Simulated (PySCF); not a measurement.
# Magnetic susceptibility: `C[O+]1[GaH2-][CH2][C@H]1OC=O`, C$_{4}$H$_{9}$GaO$_{3}$

Molfile (atoms numbered from 1):
```
C4H9GaO3
     RDKit          3D

 17 17  0  0  0  0  0  0  0  0999 V2000
   -0.6169    1.1716    1.4920 C   0  0  0  0  0  0  0  0  0  0  0  0
   -0.6533   -0.0535    0.7718 O   0  0  0  0  0  0  0  0  0  0  0  0
   -1.5969   -1.2479   -0.8485 Ga  0  0  0  0  0  4  0  0  0  0  0  0
    0.2704   -1.8733   -0.3093 C   0  0  0  0  0  0  0  0  0  0  0  0
    0.5409   -0.4529    0.1413 C   0  0  1  0  0  0  0  0  0  0  0  0
    0.6672    0.3187   -1.0593 O   0  0  0  0  0  0  0  0  0  0  0  0
    1.5228    1.3315   -1.0871 C   0  0  0  0  0  0  0  0  0  0  0  0
    2.2306    1.6903   -0.1954 O   0  0  0  0  0  0  0  0  0  0  0  0
   -0.4245    2.0228    0.8337 H   0  0  0  0  0  0  0  0  0  0  0  0
   -1.5969    1.2833    1.9516 H   0  0  0  0  0  0  0  0  0  0  0  0
    0.1556    1.1265    2.2648 H   0  0  0  0  0  0  0  0  0  0  0  0
   -2.8765   -1.7280   -0.0852 H   0  0  0  0  0  0  0  0  0  0  0  0
   -1.8782   -0.3797   -2.1141 H   0  0  0  0  0  0  0  0  0  0  0  0
    0.3159   -2.5397    0.5566 H   0  0  0  0  0  0  0  0  0  0  0  0
    1.0322   -2.1843   -1.0245 H   0  0  0  0  0  0  0  0  0  0  0  0
    1.4143   -0.2704    0.7874 H   0  0  0  0  0  0  0  0  0  0  0  0
    1.4863    1.7972   -2.0855 H   0  0  0  0  0  0  0  0  0  0  0  0
  1  2  1  0
  2  3  1  0
  3  4  1  0
  4  5  1  0
  5  6  1  0
  6  7  1  0
  7  8  2  0
  5  2  1  0
  1  9  1  0
  1 10  1  0
  1 11  1  0
  3 12  1  0
  3 13  1  0
  4 14  1  0
  4 15  1  0
  5 16  1  1
  7 17  1  0
M  CHG  2   2   1   3  -1
M  END
```

Method used: GIAO PBE/pcSseg-1 magnetisability, rotational g tensor and spin-rotation constants, non-relativistic, gas phase (PySCF 2.14.0). Geometry: GFN2-xTB.

The calculation is non-relativistic, which matters for the atoms heavier than Zn.

Task: What are the magnetisability and the molar susceptibility?

Result: Isotropic -1272 × 10⁻³⁰ J/T², or -76.6 × 10⁻⁶ cm³/mol; principal values -1485, -1230, -1102 × 10⁻³⁰ J/T², anisotropy 338 × 10⁻³⁰ J/T² (root of half the summed squared differences of the principal values). The susceptibility is in cgs units.

Task: Split it along the inertial axes a, b, c into diamagnetic and paramagnetic parts about the centre of mass, with the quadrupole moment.

Result: 
```csv
axis,χ (10⁻⁶ cm³/mol),diamagnetic (10⁻⁶ cm³/mol),paramagnetic (10⁻⁶ cm³/mol),summed x² of all electrons (Å²),quadrupole Θ (D Å)
a,-77.5,-596.2,518.7,257.3,-14.92
b,-82.2,-1303.3,1221.1,90.6,+11.10
c,-70.2,-1475.9,1405.7,49.9,+3.82
```
Anisotropies 2χaa − χbb − χcc = -2.6 and 2χbb − χaa − χcc = -16.8 × 10⁻⁶ cm³/mol. Θ is traceless in Buckingham's convention.

Task: And the rotational g tensor?

Result: 
| axis | rotational constant (GHz) | g | nuclear part | electronic part |
| --- | --- | --- | --- | --- |
| a | 2.6192 | -0.0271 | 0.6112 | -0.6383 |
| b | 0.9390 | -0.0144 | 0.5243 | -0.5386 |
| c | 0.8250 | -0.0156 | 0.5292 | -0.5448 |

Asymmetric top; isotopes 12C, 69Ga, 1H, 16O; no vibrational averaging.

Time and hardware: the PySCF run behind this (17 atoms in its input) took 96 s (wall time) on one thread of Arm Neoverse N1, with a peak memory of 0.79 GiB. The host was shared, so the time is rough.
